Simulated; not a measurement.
Ideal-gas functions of CH3BF2Si, SMILES `F[Si]1(F)BC1` at 298.15 K and 1 bar, from a frequency run at PBE0-D4/def2-TZVP.

Molar mass 91.93 g/mol, point group C1 (symmetry number 1), electronic degeneracy 1, moments of inertia 80.202, 134.953, 180.488 u Å². Harmonic wavenumbers (cm⁻¹, unscaled): 171, 220, 269, 312, 362, 543, 592, 731, 818, 884, 934, 947, 1038, 1176, 1469, 2717, 3058, 3150.

Use S(trans) = R[1.5 ln M + 2.5 ln T − 1.1517]; rotational temperatures θ = 24.2544 K / I; S(rot) = R[ln(√π/σ · √(T³/θAθBθC)) + 1.5]; for each mode x = 1.438777 ν̃/T, S = R[x/(eˣ − 1) − ln(1 − e⁻ˣ)] and H = RT x/(eˣ − 1); 1 cm⁻¹ = 0.0119627 kJ/mol; R = 8.31446 J/(mol·K).

Problem. By hand: the entropy, in J/(mol·K).

Solution. Translation 165.2. Rotation: θ = 0.3024, 0.1797, 0.1344 K, giving 108.7. Vibration, mode by mode: 10.14, 8.20, 6.71, 5.66, 4.66, 2.34, 1.94, 1.14, 0.81, 0.62, 0.51, 0.48, 0.34, 0.19, 0.06, 0.00, 0.00, 0.00, in all 43.8. Electronic 0.0. Sum 317.7 J/(mol·K).

Problem. By hand: H − E and G − E in kJ/mol, counted from the electronic energy.

Solution. Zero-point energy ½ × 19391 × 0.0119627 = 116.0; thermal vibration 8.1; translation, rotation and pV give 4 RT = 9.9. H − E = 134.0 kJ/mol, and G − E = 134.0 − 298.15 × 317.7/1000 = 39.3 kJ/mol.

Vibration gives 14 % of the entropy. The sum counts one conformer and one mirror image; others add a mixing term.

Wall times of runs on this molecule (8 atoms): PBE0-D4/def2-TZVP relaxation, 24 s; PBE0-D4/def2-TZVP vibrational analysis, 68 s. They ran on 2 threads of Intel Xeon 6975P-C. The hosts were shared with other jobs. The program was a development build.
